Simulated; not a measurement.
Geometry (Å), basis def2-TZVPD:
```xyz
3

Pb     0.00000     0.00000    -1.35978
Pb     0.00000     0.00000     1.32142
H      0.00000     0.00000     3.14515
```

Output of a run of the program:

```
Functional definition: BHLYP
integrals: 0.09 GiB planned
1178 factors; integrals over basis functions are off by at most 1.2e-3 eV
mean field: 0.52 GiB planned
mean field evaluation 1: about -10506.9209 eV, gradient 1.1e1 eV
mean field evaluation 2: about -10507.0486 eV, gradient 9.0e0 eV
mean field evaluation 4: about -10507.2130 eV, gradient 1.3e0 eV
mean field evaluation 8: about -10507.2227 eV, gradient 6.2e-2 eV
mean field evaluation 16: about -10507.2228 eV, gradient 1.8e-4 eV
mean field -10507.22276192 eV, -386.1333144491 hartree, gradient 1.3e-5 eV, S^2 0.000000; 0 other end points of the search recorded, 0 dependent functions left out
the calculation of the forces begins
reference -10507.22289169 eV, -386.1333192182 hartree; 23, 23 occupied and 98, 98 virtual orbitals, 1178 factors
Total energy: -10507.22289169 eV, -386.1333192182 hartree
Atom 0 at    -0.000000    -0.000000    -1.359780 Å, force    -0.000000    -0.000000     0.384357 eV/Å
Atom 1 at     0.000000     0.000000     1.321425 Å, force     0.000000     0.000000    -0.169961 eV/Å
Atom 2 at     0.000000     0.000000     3.145149 Å, force    -0.000000    -0.000000    -0.214396 eV/Å
Dipole moment:     0.000000     0.000000    -0.328373 e Å
```

**Question.** Write an input that produces this run.

**Answer.** This is not unique; one that fits is 
Input:
```yaml
crystal:
  periodic: [false, false, false]
  atoms:
    - {symbol: Pb, position_ang: [-0.00000000, -0.00000000, -1.35978022]}
    - {symbol: Pb, position_ang: [0.00000000, 0.00000000, 1.32142475]}
    - {symbol: H, position_ang: [0.00000000, 0.00000000, 3.14514853]}
basis:
  gaussian:
    orbitals: def2-TZVPD
hamiltonian:
  xc: {name: BHLYP}
total_charge: -1
output: {forces: true}
```
